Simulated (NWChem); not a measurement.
Species: BPH6; SMILES of its parts B.P

```xyz
8

B      0.0000     0.0000    -1.3637
H      0.7627     0.9071    -1.6541
H      0.4043    -1.1141    -1.6541
H     -1.1670     0.2069    -1.6541
P      0.0000     0.0000     0.5579
H      1.2305    -0.2182     1.2255
H     -0.8042    -0.9566     1.2255
H     -0.4263     1.1748     1.2255
```
Atoms are numbered in this order, from 1.

Results from NWChem. Structure relaxed at the PBE0/def2-SVP level. GIAO values for the isolated, static molecule; σ is the absolute isotropic shielding, δ = σ(reference) − σ with the isolated reference molecule computed at the same levels (11B: boron trifluoride, 1H: tetramethylsilane, 31P: phosphine).

Question: What does the run give for BHandHLYP/pcSseg-1? Quantities: δ B1 (ppm); δ H2 (ppm); δ P5 (ppm); δ H6 (ppm).

Answer: δ B1 (ppm): -58.7
δ H2 (ppm): 1.02
δ P5 (ppm): 122.9
δ H6 (ppm): 3.99
